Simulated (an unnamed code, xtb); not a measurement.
# CH2FGaSe: 5 structures ranked

5 gas-phase structures of CH2FGaSe, found in a search over its isomers (lower ones may exist). Each was relaxed with GFN2-xTB; where two conformers were screened, the lower at r2SCAN-D4/def2-SVP//GFN2-xTB is listed:

A. the triplet with the links of `[F][GaH][CH]=[Se]`
B. a singlet given by its coordinates
C. `FC[Se][Ga]`, a singlet
D. `[F][GaH][CH]=[Se]`, a singlet
E. a singlet given by its coordinates

E (Å):

```xyz
6

C    -0.0566   -0.8538   -0.6561
F     1.1457    0.5612    2.5112
Ga    0.4478    0.2696    0.9245
Se   -0.6474    1.2524   -0.8731
H     0.6460   -1.0842   -1.4482
H    -0.9586   -1.4541   -0.6734
```

Close contacts (Å): C1–Ga3 2.00, C1–Se4 2.20, F2–Ga3 1.76, Ga3–Se4 2.32, C1–H5 1.08, C1–H6 1.08.

B (Å):

```xyz
6

C    -1.5583    1.1540    3.7320
F    -2.7339    0.4486    3.3431
Ga   -1.1461    1.3346    1.6942
Se   -1.1089    1.2858   -0.5082
H    -1.8940    2.0204    4.3081
H    -0.9784    0.4683    4.3554
```

Close contacts (Å): C1–F2 1.43, C1–Ga3 2.09, Ga3–Se4 2.20, C1–H5 1.09, C1–H6 1.09.

Problem. Estimate their order in r2SCAN-D4/def2-SVP//GFN2-xTB energy at these geometries, lowest first.

Solution. Calculated order at r2SCAN-D4/def2-SVP//GFN2-xTB: E (0.0), C (12.3), B (41.1), D (75.1), A (159.5) kJ/mol.

Energies above the lowest of each column, in kJ/mol; the last columns are at r2SCAN-D4/def2-SVP geometries and were run for some of them only (a dash: not run or not comparable):

| structure | GFN2-xTB | HF/STO-3G | r2SCAN-D4/def2-SVP//GFN2-xTB | r2SCAN-D4/def2-SVP | CCSD(T)/def2-SVP + ΔMP2/def2-TZVPP |
| --- | --- | --- | --- | --- | --- |
| E | 66.7 | 108.5 | 0.0 | 0.0 | 0.0 |
| C | 0.0 | 156.9 | 12.3 | 14.5 | 30.9 |
| B | 65.1 | 63.1 | 41.1 | 13.7 | 31.5 |
| D | 118.3 | 254.3 | 75.1 | 81.6 | – |
| A | – | 0.0 | 159.5 | – | – |

CCSD(T)/def2-SVP + ΔMP2/def2-TZVPP puts E lowest of those it was run on; GFN2-xTB picks C, HF/STO-3G picks A. Some further structures that were screened fall inside this span and aren't listed. Flexible structures stand in one conformer each, not always the lowest. Frequencies (r2SCAN-D4/def2-SVP) were run for B, C, E alone. The ΔMP2 step shifts differences by up to 15.8 kJ/mol, which makes them less sure. GFN2-xTB has no spin polarisation and isn't compared across spin states. Open shells are spin-unrestricted, some with notable spin contamination. ΔMP2 is the change of the MP2 energy from the smaller to the larger basis.

Over these structures GFN2-xTB departs from r2SCAN-D4/def2-SVP//GFN2-xTB by 24.6 kJ/mol on average once a common shift is removed. The r2SCAN-D4/def2-SVP//GFN2-xTB energy: about 2.5 s on a shared host (unnamed code, xtb 6.7.1).

Hardware for the timed runs behind this: 2 threads of Arm Neoverse V1. The machines were shared, and the unnamed code was a development build.
